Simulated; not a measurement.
Valence configurations of Cm3+ (all share [Rn]). Calculated with a radial shooting solver on a logarithmic mesh with Libxc functionals: non-relativistic Kohn-Sham, LDA (Slater exchange, Perdew-Wang correlation), spin-unpolarised, spherical densities, point nucleus; relativity is left out, which matters for an element this heavy. Energies are relative to 5f7; eigenvalues in eV.

valence          E (eV)    e(5f)    e(6d)    e(7p)    e(7s)
5f7               0.000  -38.035        -        -        -
5f6.5 7p0.5      11.666  -42.382        -  -17.584        -
5f6 7p1          24.879  -46.781        -  -18.687        -
5f6 7s1          20.554  -45.988        -        -  -22.570
5f6.5 7s0.5       9.586  -41.975        -        -  -21.484
5f5.5 6d1 7p0.5  29.064  -47.388  -28.262  -18.119        -
5f6 7s0.5 7p0.5  22.717  -46.385        -  -18.472  -22.796
5f5 7s2          47.095  -54.213        -        -  -24.466
5f5 7p2          56.474  -55.726        -  -20.550        -
5f6 6d1          15.223  -42.950  -26.059        -        -

NIST lists [Rn] 5f7 as the ground configuration; this level of theory agrees among the configurations tried. The energies are those of spherical spin-averaged densities, not of single terms. Relativity is left out, which favours d and f over s occupation in heavy atoms.

Cost: 10 timed runs behind this needed 0.1 to 0.11 s of wall time each (median 0.11 s), on one thread (processor not recorded).
